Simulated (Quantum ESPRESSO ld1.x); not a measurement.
The polonium ion Po55+, 29 electrons, occupied as [Ar] 3d10 4s1 (the NIST ground configuration).

Calculated with ld1.x of Quantum ESPRESSO 7.5: Dirac Kohn-Sham, BLYP, spin-unpolarised, spherical densities, point nucleus.

Energy parts (Ry):
total: -39673.99
kinetic: 47312.53
electron-nucleus: -93111.70
Hartree: 6698.54
exchange-correlation: -573.35

Orbitals (lengths in bohr, moments of r in powers of bohr):
orbital  occ.  eigenvalue (Ry)  <1/r>      <r^2>
1s1/2       2         -7080.37  105.4  0.0003351
2s1/2       2         -1464.94  26.23   0.004989
2p1/2       2         -1418.21  26.14   0.003496
2p3/2       4         -1236.58  20.58   0.004661
3s1/2       2         -517.801  9.811    0.03115
3p1/2       2         -497.332  9.712    0.02810
3p3/2       4         -454.566  8.256    0.03369
3d3/2       4         -422.347  8.136    0.02530
3d5/2       6         -413.146  7.818    0.02679
4s1/2       1         -257.547  4.826     0.1186
4p1/2       0         -248.673  4.755     0.1156
4p3/2       0         -233.693  4.243     0.1313
5s1/2       0         -155.057  2.830     0.3310

The highest occupied level is 4s1/2 at -3504.1 eV. The density falls to 0.001 e/bohr^3 at r = 0.75 bohr. For comparison, the ionisation energy in NIST's Atomic Spectra Database is 3524 eV (semi-empirical). In exact Kohn-Sham theory the highest level is minus the ionisation energy; the functional's error, spin-orbit coupling or QED terms that a run lacks, the filling of open shells and the uncertainty of a tabulated value can all part the two. Summed over all electrons, <r^2> = 0.6701 bohr^2, which gives a Langevin (diamagnetic) susceptibility term of -0.531 x 10^-6 cm^3/mol.

Beside tabulated values, note that spin-unpolarised runs miss the spin-polarisation part of the exchange energy of open shells.

The run behind this needed 0.99 s of wall time on one thread (processor not recorded).
